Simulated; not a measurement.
Bh6+, configuration [Rn] 5f14 6d1 (the NIST ground configuration).

Method: Dirac Kohn-Sham, PBE, spin-unpolarised, spherical densities, finite nucleus; open shells fill j = l - 1/2 first; Fermi nuclear charge, rms radius 5.97 fm (estimated from 0.836 A^(1/3) + 0.57 fm); computed with a radial shooting solver on a logarithmic mesh with Libxc functionals.

Energy parts (hartree):
total: -41785.3939
kinetic: 56854.8643
electron-nucleus: -112876.9928
Hartree: 14875.1596
exchange-correlation: -638.4250

Orbitals (lengths in bohr, moments of r in powers of bohr; r(90%) holds 90 % of the orbital's charge):
orbital  occ.  eigenvalue (hartree)  r(90%)  small-component weight
1s1/2       2             -6222.333  0.0202                1.83e-01
2s1/2       2             -1238.614  0.0706                4.47e-02
2p1/2       2             -1204.065  0.0600                4.52e-02
2p3/2       4             -895.7205  0.0767                3.52e-02
3s1/2       2             -329.1898   0.172                1.56e-02
3p1/2       2             -312.5753   0.164                1.57e-02
3p3/2       4             -238.8127   0.195                1.27e-02
3d3/2       4             -212.7595   0.173                1.26e-02
3d5/2       6             -199.4443   0.181                1.20e-02
4s1/2       2             -93.18387   0.357                6.00e-03
4p1/2       2             -85.19820   0.355                5.92e-03
4p3/2       4             -64.57932   0.412                4.79e-03
4d3/2       4             -52.08925   0.411                4.56e-03
4d5/2       6             -48.60244   0.426                4.32e-03
4f5/2       6             -32.16506   0.412                3.97e-03
4f7/2       8             -31.15997   0.419                3.87e-03
5s1/2       2             -24.78031   0.700                2.20e-03
5p1/2       2             -21.31803   0.721                2.09e-03
5p3/2       4             -15.65167   0.839                1.64e-03
5d3/2       4             -10.59883   0.917                1.40e-03
5d5/2       6              -9.77767   0.956                1.31e-03
6s1/2       2              -6.12566    1.47                5.99e-04
6p1/2       2              -4.96522    1.60                5.14e-04
5f5/2       6              -3.98131    1.24                8.66e-04
6p3/2       4              -3.88574    1.90                3.66e-04
5f7/2       8              -3.82912    1.27                8.29e-04
6d3/2       1              -2.51693    2.39                2.35e-04
6d5/2       0              -2.41163    2.49                2.17e-04

The highest occupied level is 6d3/2 at -68.489 eV. The density falls to 0.001 e/bohr^3 at r = 2.94 bohr. The electron density at the nucleus is 2.244e+07 e/bohr^3. For comparison, the ionisation energy in NIST's Atomic Spectra Database is 74.9 eV (semi-empirical). In exact Kohn-Sham theory the highest level is minus the ionisation energy, but local and semilocal functionals leave it too shallow, through self-interaction and a potential that decays too fast; potentials with the right tail come closer.

Beside tabulated values, note that spin-unpolarised runs miss the spin-polarisation part of the exchange energy of open shells.

Timing: the calculation behind this needed 0.17 s on one thread (processor not recorded).
